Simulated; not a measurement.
Hf, configuration [Xe] 4f14 6s2 5d(up 1.25, down 0.75) (fractional occupations, a model configuration).

Calculated with a radial shooting solver on a logarithmic mesh with Libxc functionals: scalar-relativistic Kohn-Sham, PBE, spin-polarised, spherical densities, finite nucleus; Fermi nuclear charge, rms radius 5.347 fm.

Energy parts (eV):
part                       energy
total                  -410243.28
kinetic                 449346.69
electron-nucleus      -1011935.99
Hartree                 160714.81
exchange-correlation     -8368.79

Orbitals (lengths in bohr, moments of r in powers of bohr; <r^-3> diverges for s and p1/2; r(max) is where P^2 peaks):
orbital  occ.  eigenvalue (eV)   <1/r>  <r^-3>   r(max)
1s down     1        -65265.37   83.78       -  0.01190
1s up       1        -65265.37   83.78       -  0.01190
2s up       1        -11162.25   19.56       -  0.06807
2s down     1        -11162.24   19.56       -  0.06807
2p up       3        -9803.243   17.85   17780  0.05567
2p down     3        -9803.233   17.85   17780  0.05567
3s up       1        -2543.371   7.238       -   0.1921
3s down     1        -2543.371   7.238       -   0.1921
3p up       3        -2137.189   6.712    3922   0.1898
3p down     3        -2137.188   6.712    3922   0.1898
3d up       5        -1655.879   6.350   510.0   0.1546
3d down     5        -1655.872   6.350   510.0   0.1546
4s up       1        -512.3718   3.066       -   0.4374
4s down     1        -512.3645   3.066       -   0.4374
4p up       3        -379.0812   2.792   899.3   0.4582
4p down     3        -379.0748   2.792   899.3   0.4582
4d up       5        -206.6724   2.475   99.17   0.4710
4d down     5        -206.6637   2.475   99.17   0.4710
5s up       1         -67.0545   1.171       -    1.016
5s down     1         -66.9037   1.173       -    1.015
5p up       3         -35.6745  0.9738   118.2    1.160
5p down     3         -35.4592  0.9754   118.7    1.159
4f up       7         -16.8475   1.916   15.53   0.4546
4f down     7         -16.8106   1.918   15.55   0.4546
6s up       1          -5.2049  0.3668       -    2.894
6s down     1          -4.9968  0.3633       -    2.911
5d up    1.25          -2.8165  0.5400   4.242    1.692
5d down  0.75          -2.5489  0.5359   4.195    1.690

The highest occupied level is 5d down at -2.549 eV. Spin moment in Bohr magnetons: 0.5.

The calculation behind this took 0.43 s of wall time on one thread (processor not recorded).
